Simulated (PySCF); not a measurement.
# Radial density of U³⁺ (uranium, charge +3)

CAM-B3LYP, [Rn] 5f3, one real determinant. Calculation: PySCF 2.14, in cc-pVDZ-X2C; scalar relativity by spin-free X2C-1e.

```tsv
r (bohr)	4πr²ρ (e/bohr)	4πr²(ρα − ρβ)
0.0110	131.1	0.0004
0.0185	116.7	0.0010
0.0311	162.0	0.0013
0.0523	168.5	0.0002
0.0879	150.0	0.0365
0.148	151.2	0.2779
0.249	115.7	0.5487
0.418	75.84	0.0146
0.704	37.60	1.2776
1.18	15.04	2.4185
1.99	5.383	0.8219
3.35	0.3072	0.0588
5.63	0.001399	0.0009
```

Densities and radii are taken from the X2C orbitals without a picture-change correction, which distorts them close to the nucleus.

⟨L²⟩ = 34.01 against 42 for a pure I term, so this real determinant mixes terms. Spin-orbit coupling, absent here, splits the open shell strongly.

Timing: the PySCF run behind this took 25 s on one thread of Arm Neoverse V2. The host was shared, so the time is rough. Work shared with other runs, such as the integrals, isn't counted.
